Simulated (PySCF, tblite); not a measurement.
Isomers of C8H9 (doublet state), one GFN2-xTB conformer each. Single-point energies are computed at B3LYP/pcH-1 (PySCF, gas phase, no added dispersion term), electronic only. GFN2-xTB treats the open shell by occupation alone, and not every SCF solution was tested for stability.

Question: Rank them by B3LYP/pcH-1 energy, lowest first (kJ/mol).
A. `[CH2:1]=[C:2]1[C:3]=[CH:4][CH2:5][C:6](=[CH2:7])[CH2:8]1` (doublet state) with C1–C2–C3–C4 158°, C3–C4–C5–C6 -1°, C4–C5–C6–C7 -142°, C5–C6–C8–C2 -60°
B. `[CH:1]#[C:2][C@H:3]1[CH:4]/[C:5]1=[CH:6]\[CH2:7][CH3:8]` (doublet state) with C5–C6–C7–C8 117°
C. `[H]/[C:1]=[C:2]1/[CH:3]=[CH:4][CH2:5][C:6](=[CH2:7])[CH2:8]1` (doublet state) with C1–C2–C3–C4 -168°, C3–C4–C5–C6 14°, C4–C5–C6–C7 131°, C5–C6–C8–C2 61°

Answer: A (0.0), C (7.5), B (151.3).

As drawn, the highest has a three-membered ring, which the lowest lacks. Neighbours under 21 kJ/mol apart (C=C1[C]=CCC(=C)C1 and [H]/[C]=C1/C=CCC(=C)C1) can change places with a better method, another conformer or zero-point energy. GFN2-xTB itself gives, in the same order: 0.0, 16.6, 129.8. Both levels put the same isomer lowest; measured from each level's own lowest isomer, the values differ by up to 21.5 kJ/mol (C#C[C@H]1[CH]/C1=C\CC: 129.8 against 151.3).

Question: What happens when harmonic zero-point energies from GFN2-xTB frequencies are added?

Answer: 
```csv
SMILES,ZPE (kJ/mol),electronic (kJ/mol),with ZPE (kJ/mol)
C=C1[C]=CCC(=C)C1,362.8,0.0,0.0
[H]/[C]=C1/C=CCC(=C)C1,362.1,7.5,6.7
C#C[C@H]1[CH]/C1=C\CC,352.8,151.3,141.3
```

The zero-point energies span 10.0 kJ/mol. The order is unchanged.

Question: As an exercise, what shares would exp(−E/RT) give at 1000 K from these electronic energies alone (no entropy, no degeneracies)?

Answer: RT = 8.314 kJ/mol: C=C1[C]=CCC(=C)C1 71.0 %, [H]/[C]=C1/C=CCC(=C)C1 29.0 %, C#C[C@H]1[CH]/C1=C\CC under 0.1 %.

Wall time of the runs with 17 atoms in the input: PySCF (3 runs), 81 to 91 s each. They ran on one thread of Arm Neoverse V1 or Arm Neoverse V2. The hosts were shared, so the times are rough.
